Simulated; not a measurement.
A set of 12 reactions (group exchange), with CCSD(T)/CBS values in kJ/mol:

```csv
reaction,ΔE
`B[Se]C=C` + GeH₄ → `C=C[Se][GeH3]` + BH₃,52.1
`FC(F)[SiH2][SiH3]` + `C/C=C/N` → `C/C([SiH3])=C\N` + `FC(F)[SiH3]`,-7.8
`OB(O)[TeH]` + `C[CH2][AlH2]` → `C[CH2][AlH][TeH]` + `OBO`,-107.4
`O=[CH][GaH][F]` + `[ZnH2]` → `[F][GaH][ZnH]` + `C=O`,-76.8
`[CH3][Ge]([SiH3])([Cl])[Cl]` + `FC1=CB1` → `FC1=CB1[SiH3]` + `[CH3][GeH]([Cl])[Cl]`,23.3
`[SiH3][SiH2][GeH2][SiH2][GeH3]` + `C=CF` → `C=C[SiH2][GeH3]` + `[F][GeH2][SiH2][SiH3]`,-87.6
`C[SiH2]C#N` + `C#C` → `C#C[SiH2]C#N` + CH₄,-33.6
`N#[C][AlH2]` + `N#[C][GeH3]` → `N#[C][GeH2][C]#N` + `[AlH3]`,69.9
`[GeH3][Br]` + `[F][GeH2][F]` → `[F][GeH]([F])[GeH3]` + HBr,48.2
`[CH3][SnH2][SiH2]O` + `[Cl][InH2]` → `[CH3][SnH2][SiH2][InH][Cl]` + H₂O,13.2
`[CH3][Ga]([F])[SeH]` + `BC` → `B[CH2][Ga]([CH3])[F]` + H₂Se,80.0
`[AlH2][SeH]` + `C1C[SiH2]1` → `[SeH]C1C[SiH2]1` + `[AlH3]`,172.9
```

Calculated with an electronic-structure code (gas phase, PBE0-D4/def2-TZVP geometries, no zero-point term in ΔE). CCSD(T)/CBS is the MP2 limit (def2-TZVPP, def2-QZVPP) plus CCSD(T) − MP2 in def2-TZVPP, frozen cores. This one scheme is used for every species. Double bonds are as drawn, so ΔE can hold a change between cis and trans. Functionals use def2-TZVPP. B3LYP here is the variant with VWN-RPA as its local correlation; programs differ in this. Elements past krypton have def2 core potentials. For Br, Ga, Ge, In, Se, Sn, Te outer-core shells are correlated without core-valence functions, which leaves a few kJ/mol of doubt a bond. Scalar relativity is left out up to krypton. Each species was taken in one conformer, which may not be the lowest.

Give the mean, mean absolute and largest difference (level minus CCSD(T)/CBS, kJ/mol) for: r2SCAN-D4, PBE0-D4, B3LYP-D4, ωB97X-V, PBE, r2SCAN, PBE0, HF/def2-TZVPP, MP2/def2-TZVPP, SCS-MP2/def2-TZVPP, HF/def2-QZVPP, MP2/def2-QZVPP, SCS-MP2/def2-QZVPP, MP2/CBS(def2). (Estimate.)

The program gave:
```
             level  mean  mean absolute  largest
         r2SCAN-D4   4.2            4.7      9.2
           PBE0-D4   2.7            4.0     16.6
          B3LYP-D4   1.5            3.4      8.6
           ωB97X-V   2.6            4.3     14.3
               PBE   3.6            5.6     13.1
            r2SCAN   4.5            5.0     10.7
              PBE0   3.5            4.2     10.0
     HF/def2-TZVPP   2.9           13.4     39.5
    MP2/def2-TZVPP  -1.1            4.3     -9.8
SCS-MP2/def2-TZVPP  -1.1            6.7    -12.6
     HF/def2-QZVPP   2.7           13.7     41.2
    MP2/def2-QZVPP  -1.5            3.7    -10.5
SCS-MP2/def2-QZVPP  -1.4            5.9    -15.1
     MP2/CBS(def2)  -1.7            3.6    -10.5
```

The largest T1 diagnostic in the set is 0.016, for `[ZnH2]` (customary mark 0.02).

CCSD(T)/CBS is a level of theory with its own doubt, and the functionals carry their triple-zeta basis error, so these figures describe this set and don't rank the functionals.

Wall times of runs on species here (2 to 17 atoms): PBE0-D4/def2-TZVPP single point (47 runs), 0.2 to 7 s each on 2 to 4 threads, plus one NVIDIA H100 GPU for 3 of the runs; r2SCAN-D4/def2-TZVPP single point (47 runs), 0.45 to 14 s each on 2 to 4 threads, plus one NVIDIA H100 GPU for 3 of the runs; wB97X-V/def2-TZVPP single point (47 runs), 0.5 to 17 s each on 2 to 4 threads, plus one NVIDIA H100 GPU for 3 of the runs; CCSD(T)/def2-TZVPP single point (45 runs), 0.3 s to 4.5 min each on 2 to 4 threads, plus one NVIDIA H100 GPU for 6 of the runs; PBE0-D4/def2-TZVP relaxation (47 runs), 0.8 s to 3.6 min each on 2 to 4 threads, plus one NVIDIA H100 GPU for 5 of the runs; PBE0-D4/def2-TZVP vibrational analysis (37 runs), 0.8 s to 3.2 min each on 2 to 4 threads, plus one NVIDIA H100 GPU for 4 of the runs. They ran on various AMD EPYC, Arm Neoverse and Intel Xeon processors (where recorded). Some hosts and some GPUs were shared with other jobs. The program was a development build.
